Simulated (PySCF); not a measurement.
PySCF input file for In(OH)3(OH2) (H5InO4), SMILES O.[OH][In]([OH])[OH] (of its parts, which are bonded in the computed structure), neutral, multiplicity 1, TDDFT-PBE/def2-SVPD. Geometry: PBE-D3(BJ)/def2-SVP. The structure was generated by enumeration; whether it is a known compound was not checked. The def2 effective core potentials stand for the cores of In; spin–orbit coupling is left out. The values are those of a single conformer.

```python
import numpy as np
from pyscf import gto, scf, dft, tdscf

mol = gto.M(
    atom='''
    In    0.20009714   -0.10345728   -0.08571516
    O     0.98450761    1.66167950   -0.69820796
    H     1.94412413    1.66548423   -0.51523763
    O     1.26485138   -1.55249458    0.83316161
    H     0.68976287   -2.33914703    0.91134895
    O    -1.67181815   -0.47466873   -0.92678962
    H    -1.72415953   -0.10015173   -1.82699929
    O    -1.48878244    0.81091669    1.28841174
    H    -2.01649454    0.50009198    0.47925632
    H    -1.40805984    1.77966628    1.17906868
    ''',
    basis='def2-SVPD',
    ecp={'In': 'def2-svp'},
    charge=0,
    spin=0,
    max_memory=1600,
    verbose=4,
)
mf = dft.RKS(mol, xc='pbe').density_fit(auxbasis='def2-universal-jkfit')
mf.grids.level = 3
mf.conv_tol = 1e-9
mf.max_cycle = 100
mf.kernel()
mf.grids = dft.Grids(mol).set(level=1).build(with_non0tab=True)  # coarser grid for the response kernel
td = tdscf.TDDFT(mf)
td.singlet = True
td.nstates = 10
td.conv_tol = 1e-4
td.positive_eig_threshold = 1e-6
td.kernel(x0=td.get_init_guess(mf, 15))
td.analyze()
tt = tdscf.TDA(mf)
tt.singlet = False
tt.nstates = 4
tt.conv_tol = 1e-4
tt.positive_eig_threshold = 1e-6
tt.kernel(x0=tt.get_init_guess(mf, 9))
tt.analyze(verbose=3)
```

Program output:

```
PySCF version 2.14.0

[INPUT] verbose = 4
[INPUT] num. atoms = 10
[INPUT] num. electrons = 58
[INPUT] charge = 0
[INPUT] spin (= nelec alpha-beta = 2S) = 0
[INPUT] symmetry False subgroup None
[INPUT] Mole.unit = angstrom
[INPUT] Symbol           X                Y                Z      unit          X                Y                Z       unit  Magmom
[INPUT]  1 In     0.200097140000  -0.103457280000  -0.085715160000 AA    0.378128792909  -0.195505924792  -0.161978177123 Bohr   0.0
[INPUT]  2 O      0.984507610000   1.661679500000  -0.698207960000 AA    1.860449750450   3.140119161804  -1.319421822391 Bohr   0.0
[INPUT]  3 H      1.944124130000   1.665484230000  -0.515237630000 AA    3.673862157858   3.147309059482  -0.973658009770 Bohr   0.0
[INPUT]  4 O      1.264851380000  -1.552494580000   0.833161610000 AA    2.390222696478  -2.933789566072   1.574447260402 Bohr   0.0
[INPUT]  5 H      0.689762870000  -2.339147030000   0.911348950000 AA    1.303462915194  -4.420347251790   1.722199919410 Bohr   0.0
[INPUT]  6 O     -1.671818150000  -0.474668730000  -0.926789620000 AA   -3.159278433577  -0.896993899595  -1.751378556890 Bohr   0.0
[INPUT]  7 H     -1.724159530000  -0.100151730000  -1.826999290000 AA   -3.258189306759  -0.189259340601  -3.452528287875 Bohr   0.0
[INPUT]  8 O     -1.488782440000   0.810916690000   1.288411740000 AA   -2.813391070662   1.532410453939   2.434745324274 Bohr   0.0
[INPUT]  9 H     -2.016494540000   0.500091980000   0.479256320000 AA   -3.810622412281   0.945036879291   0.905663188267 Bohr   0.0
[INPUT] 10 H     -1.408059840000   1.779666280000   1.179068680000 AA   -2.660847464599   3.363081862324   2.228116887252 Bohr   0.0

nuclear repulsion = 293.253047844435
number of shells = 68
number of NR pGTOs = 249
number of NR cGTOs = 164
basis = def2-SVPD
ecp = {'In': 'def2-svp'}


******** <class 'pyscf.df.df_jk.DFRKS'> ********
method = DFRKS
initial guess = minao
damping factor = 0
level_shift factor = 0
DIIS = <class 'pyscf.scf.diis.CDIIS'>
diis_start_cycle = 1
diis_space = 8
diis_damp = 0
SCF conv_tol = 1e-09
SCF conv_tol_grad = None
SCF max_cycles = 100
direct_scf = False
XC library pyscf.dft.libxc version 7.1.2
    S. Lehtola, C. Steigemann, M. J. T. Oliveira, and M. A. L. Marques,  SoftwareX 7, 1–5 (2018)
XC functionals = pbe
    J. P. Perdew, K. Burke, and M. Ernzerhof,  Phys. Rev. Lett. 77, 3865 (1996)
    J. P. Perdew, K. Burke, and M. Ernzerhof,  Phys. Rev. Lett. 78, 1396 (1997)
    J. P. Perdew, K. Burke, and M. Ernzerhof,  Phys. Rev. Lett. 77, 3865 (1996)
    J. P. Perdew, K. Burke, and M. Ernzerhof,  Phys. Rev. Lett. 78, 1396 (1997)
radial grids:
    Treutler-Ahlrichs [JCP 102, 346 (1995); DOI:10.1063/1.469408] (M4) radial grids

becke partition: Becke, JCP 88, 2547 (1988); DOI:10.1063/1.454033
pruning grids: <function nwchem_prune>
grids dens level: 3
symmetrized grids: False
atomic radii adjust function: <function treutler_atomic_radii_adjust>
small_rho_cutoff = 0
Set gradient conv threshold to 3.16228e-05
Initial guess from minao.
tot grids = 127248
init E= -472.133444992233
  HOMO = -0.706298141394424  LUMO = -0.637328714995544  gap/eV = 1.87675
cycle= 1 E= -492.422286797447  delta_E= -20.3  |g|= 2.36  |ddm|= 17.2
  HOMO = 0.0240604077461515  LUMO = 0.032714695141744  gap/eV = 0.23550
cycle= 2 E= -484.140695848359  delta_E= 8.28  |g|= 6.56  |ddm|= 23.1
  HOMO = -0.268300032337316  LUMO = -0.134264328639826  gap/eV = 3.64730
cycle= 3 E= -493.552922009698  delta_E= -9.41  |g|= 0.398  |ddm|= 22.7
  HOMO = -0.257142816001137  LUMO = -0.108519145927769  gap/eV = 4.04426
cycle= 4 E= -493.511587675009  delta_E= 0.0413  |g|= 0.623  |ddm|= 0.973
  HOMO = -0.246021847795937  LUMO = -0.10090240003036  gap/eV = 3.94890
cycle= 5 E= -493.584567098401  delta_E= -0.073  |g|= 0.0621  |ddm|= 0.556
  HOMO = -0.251814333809955  LUMO = -0.103483847280327  gap/eV = 4.03628
cycle= 6 E= -493.58516594905  delta_E= -0.000599  |g|= 0.0341  |ddm|= 0.0909
  HOMO = -0.251426204117415  LUMO = -0.104066932337005  gap/eV = 4.00985
cycle= 7 E= -493.585336425123  delta_E= -0.00017  |g|= 0.0192  |ddm|= 0.051
  HOMO = -0.252396064244293  LUMO = -0.104681773913185  gap/eV = 4.01951
cycle= 8 E= -493.585411764233  delta_E= -7.53e-05  |g|= 0.00421  |ddm|= 0.0213
  HOMO = -0.252728983951183  LUMO = -0.10479810468166  gap/eV = 4.02540
cycle= 9 E= -493.585414512233  delta_E= -2.75e-06  |g|= 0.00214  |ddm|= 0.00627
  HOMO = -0.25259332871858  LUMO = -0.104752352519807  gap/eV = 4.02296
cycle= 10 E= -493.585415441141  delta_E= -9.29e-07  |g|= 0.000256  |ddm|= 0.00226
  HOMO = -0.252612220214604  LUMO = -0.104753408864578  gap/eV = 4.02344
cycle= 11 E= -493.58541544263  delta_E= -1.49e-09  |g|= 0.000247  |ddm|= 0.000487
  HOMO = -0.252600108713504  LUMO = -0.104751960331864  gap/eV = 4.02315
cycle= 12 E= -493.585415455121  delta_E= -1.25e-08  |g|= 2.13e-05  |ddm|= 0.000252
  HOMO = -0.252601941019114  LUMO = -0.10475290032306  gap/eV = 4.02318
cycle= 13 E= -493.585415455231  delta_E= -1.1e-10  |g|= 5.77e-06  |ddm|= 3.35e-05
  HOMO = -0.252601343907104  LUMO = -0.104752575206316  gap/eV = 4.02317
Extra cycle  E= -493.585415455209  delta_E= 2.14e-11  |g|= 1.12e-05  |ddm|= 1.75e-05
converged SCF energy = -493.585415455209
tot grids = 41168
Overwritten attributes  positive_eig_threshold  of <class 'pyscf.tdscf.rks.CasidaTDDFT'>


******** <class 'pyscf.tdscf.rks.CasidaTDDFT'> for <class 'pyscf.df.df_jk.DFRKS'> ********
nstates = 10 singlet
deg_eia_thresh = 1.000e-03
wfnsym = None
conv_tol = 0.0001
eigh lindep = 1e-12
eigh level_shift = 0
eigh max_cycle = 100


Excitation energies (eV)
[4.15672919 4.35404785 4.46467737 5.37559114 5.41939023 6.02141137
 6.33984499 6.4611584  6.52675801 6.56366139]

** Singlet excitation energies and oscillator strengths **
Excited State   1:      4.15673 eV    298.27 nm  f=0.0012
      29 -> 30       -0.70378
Excited State   2:      4.35405 eV    284.76 nm  f=0.0111
      27 -> 30       -0.19468
      28 -> 30        0.66920
Excited State   3:      4.46468 eV    277.70 nm  f=0.0441
      27 -> 30        0.67093
      28 -> 30        0.19919
Excited State   4:      5.37559 eV    230.64 nm  f=0.0846
      25 -> 30       -0.60933
      26 -> 30       -0.27962
      28 -> 31        0.14871
Excited State   5:      5.41939 eV    228.78 nm  f=0.1072
      25 -> 30        0.26391
      26 -> 30       -0.59444
      29 -> 31       -0.20784
Excited State   6:      6.02141 eV    205.91 nm  f=0.0043
      24 -> 30       -0.66832
      27 -> 31        0.15625
      28 -> 31        0.11002
Excited State   7:      6.33984 eV    195.56 nm  f=0.0239
      29 -> 31       -0.56686
      29 -> 32       -0.35949
Excited State   8:      6.46116 eV    191.89 nm  f=0.0096
      27 -> 31        0.51355
      28 -> 31       -0.43135
Excited State   9:      6.52676 eV    189.96 nm  f=0.0245
      24 -> 30        0.14309
      27 -> 31        0.40551
      27 -> 32        0.11019
      28 -> 31        0.42948
      28 -> 32        0.29996
Excited State  10:      6.56366 eV    188.89 nm  f=0.0193
      23 -> 30        0.18024
      28 -> 32        0.13563
      29 -> 31        0.22751
      29 -> 32       -0.54813
      29 -> 33       -0.23553

** Transition electric dipole moments (AU) **
state          X           Y           Z        Dip. S.      Osc.
  1        -0.0577     -0.0865     -0.0340      0.0120      0.0012
  2         0.0420     -0.1773      0.2660      0.1039      0.0111
  3        -0.1071      0.4174      0.4659      0.4027      0.0441
  4        -0.7408     -0.3054      0.0111      0.6422      0.0846
  5        -0.4110      0.6865     -0.4085      0.8070      0.1072
  6        -0.1474     -0.0310     -0.0804      0.0291      0.0043
  7         0.0113     -0.2663      0.2881      0.1541      0.0239
  8        -0.1257     -0.0914     -0.1917      0.0609      0.0096
  9         0.3605     -0.1533      0.0069      0.1535      0.0245
 10        -0.0893      0.3196     -0.0984      0.1198      0.0193

WARN: ECP detected. Skipping calculation of transition velocity and magnetic dipole moments, which have not yet been implemented.

Overwritten attributes  positive_eig_threshold  of <class 'pyscf.tdscf.rks.TDA'>


******** <class 'pyscf.tdscf.rks.TDA'> for <class 'pyscf.df.df_jk.DFRKS'> ********
nstates = 4 triplet
deg_eia_thresh = 1.000e-03
wfnsym = None
conv_tol = 0.0001
eigh lindep = 1e-12
eigh level_shift = 0
eigh max_cycle = 100


Excitation energies (eV)
[3.83132225 4.00215651 4.10668112 4.52864141]

** Triplet excitation energies and oscillator strengths **
Excited State   1:      3.83132 eV    323.61 nm  f=0.0000
Excited State   2:      4.00216 eV    309.79 nm  f=0.0000
Excited State   3:      4.10668 eV    301.91 nm  f=0.0000
Excited State   4:      4.52864 eV    273.78 nm  f=0.0000
```

Self-consistency was reached.

Cost: roughly 100 core-seconds.
